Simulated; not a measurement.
Basis-set extrapolation for `OCC[SiH3]` (PBE0-D4/def2-TZVP geometry, frozen core). Multiplicity 1, RHF reference.

```csv
,def2-TZVPP,def2-QZVPP
HF,-444.253167,-444.269833
MP2 correlation,-0.723246,-0.774476
CCSD(T) correlation,-0.798183,not run
```

Energies in hartree. Use E(X) = E(∞) + A·exp(−7.88·√X) for Hartree–Fock and E(X) = E(∞) + B·X^(−2.97) for correlation, with X = 3 and 4, and add CCSD(T) minus MP2 of the smaller set to the MP2 limit.

What is the CCSD(T) energy at the basis-set limit?

HF limit: -444.269833 + (-0.016666) × 0.13774 = -444.27213. MP2 limit: -0.774476 + (-0.051230) × 0.74074 = -0.81242. Higher-order term: -0.798183 − (-0.723246) = -0.07494. Total: -445.15949 hartree, 67.9 kcal/mol below CCSD(T)/def2-TZVPP.

Wall times of runs on this molecule (12 atoms): PBE0-D4/def2-TZVPP single point, 2 s; PBE0-D4/def2-TZVP vibrational analysis, 92 s. They ran on 4 threads of Arm Neoverse V2. The hosts were shared, and the program was a development build.
